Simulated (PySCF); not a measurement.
Electric properties by functional and basis

Compound: C₂H₄BNO₂.
InChI=1S/C2H4BNO2/c1-6-3(5)2-4/h5H,1H3

PySCF, dipoles from the SCF density, polarisabilities from static response with core orbitals frozen. Geometry: PBE0-D3(BJ)/def2-SVP, one conformer, isolated molecule.

**Question.** Compare the levels for these properties.

**Answer.** 

```csv
level,μ (D),α (Å³),anisotropy (Å³)
LDA/def2-SVPD,3.993,7.83,4.31
PBE/def2-SVPD,3.902,7.76,4.28
B3LYP/def2-SVPD,3.911,7.45,3.94
PBE0/def2-SVPD,3.894,7.36,3.89
BHandHLYP/def2-SVPD,3.914,7.08,3.61
CAM-B3LYP/def2-SVPD,3.940,7.31,3.72
wB97X-D/def2-SVPD,3.938,7.32,3.71
LC-wPBE/def2-SVPD,3.948,7.15,3.56
HF/def2-SVPD,3.935,6.72,3.28
PBE0/6-31G*,3.853,5.94,4.07
PBE0/def2-SVP,3.860,5.99,3.93
PBE0/6-31+G*,3.910,6.81,4.17
PBE0/aug-cc-pVDZ,3.925,7.51,4.09
PBE0/def2-TZVP,3.893,7.03,4.06
PBE0/def2-TZVPD,3.902,7.52,3.99
```

The anisotropy is √(½[(α1 − α2)² + (α2 − α3)² + (α3 − α1)²]). The dipole runs from 3.85 D (PBE0/6-31G*) to 3.99 D (LDA/def2-SVPD). No reference polarisability is at hand; against PBE0 in the largest diffuse basis at hand (def2-TZVPD) the other PBE0 rows deviate by 6-31G* -21%, def2-SVP -20%, 6-31+G* -9%, def2-SVPD -2%, aug-cc-pVDZ 0%, def2-TZVP -7%. In one basis (def2-SVPD) the functionals order the polarisability from HF (lowest) to LDA (highest), a spread of 16%. With PBE0 the polarisability is 6.32 Å³ without diffuse functions (mean of 6-31G*, def2-SVP and def2-TZVP) and 7.30 Å³ with them (mean of 6-31+G*, def2-SVPD, aug-cc-pVDZ and def2-TZVPD).

Run times: 15 timed runs behind this (inputs of 10 atoms) took 5.4 to 99 s of wall time each (median 56 s), on one thread of Arm Neoverse V1 or Arm Neoverse V2. Of these: TDDFT PBE0/6-31G*, 5.4 s; TDDFT PBE0/aug-cc-pVDZ, 17 s; TDDFT PBE0/def2-TZVPD, 32 s; TDDFT LDA/def2-SVPD, 56 s; TDDFT CAM-B3LYP/def2-SVPD, 71 s; TDDFT PBE/def2-SVPD, 99 s. This isn't a like-for-like benchmark. The hosts were shared with other jobs, which can slow a run.
